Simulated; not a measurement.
All-electron atom: the bohrium ion Bh4+ in [Rn] 5f14 6d3.

Method: Dirac Kohn-Sham, PBE, spin-unpolarised, spherical densities, point nucleus; open shells are shared between the two j in proportion to 2j + 1; computed with a radial shooting solver on a logarithmic mesh with Libxc functionals.

Energy parts (hartree):
| part | energy |
|---|---|
| total | -41881.9508 |
| kinetic | 57882.1067 |
| electron-nucleus | -114113.2508 |
| Hartree | 14990.3003 |
| exchange-correlation | -641.1070 |

Orbitals (lengths in bohr, moments of r in powers of bohr; <r^-3> diverges for s and p1/2):
orbital  occ.  eigenvalue (hartree)  <r^-3>
1s1/2       2             -6255.053       -
2s1/2       2             -1244.358       -
2p1/2       2             -1203.887       -
2p3/2       4             -894.4366   62070
3s1/2       2             -329.7810       -
3p1/2       2             -311.7514       -
3p3/2       4             -237.6783   16500
3d3/2       4             -211.6274    2979
3d5/2       6             -198.3188    2062
4s1/2       2             -92.59171       -
4p1/2       2             -84.19976       -
4p3/2       4             -63.49155    4725
4d3/2       4             -51.00355   826.9
4d5/2       6             -47.51878   553.3
4f5/2       6             -31.08468   148.0
4f7/2       8             -30.08026   135.2
5s1/2       2             -23.85607       -
5p1/2       2             -20.27530       -
5p3/2       4             -14.58519    1289
5d3/2       4              -9.53409   199.4
5d5/2       6              -8.71381   130.5
5f5/2       6              -2.92656   23.15
5f7/2       8              -2.77583   20.65
6s1/2       2              -5.11404       -
6p1/2       2              -3.93788       -
6p3/2       4              -2.89133   222.5
6d3/2     1.2              -1.60032   21.76
6d5/2     1.8              -1.51285   13.81

The highest occupied level is 6d5/2 at -41.167 eV. For comparison, the ionisation energy in NIST's Atomic Spectra Database is 49.0 eV (semi-empirical). In exact Kohn-Sham theory the highest level is minus the ionisation energy, but local and semilocal functionals leave it too shallow, through self-interaction and a potential that decays too fast; potentials with the right tail come closer. Summed over all electrons, <r^2> = 47.07 bohr^2, which gives a Langevin (diamagnetic) susceptibility term of -37.3 x 10^-6 cm^3/mol.

Beside tabulated values, note that spin-unpolarised runs miss the spin-polarisation part of the exchange energy of open shells.

The calculation behind this needed 0.25 s on one thread (processor not recorded).
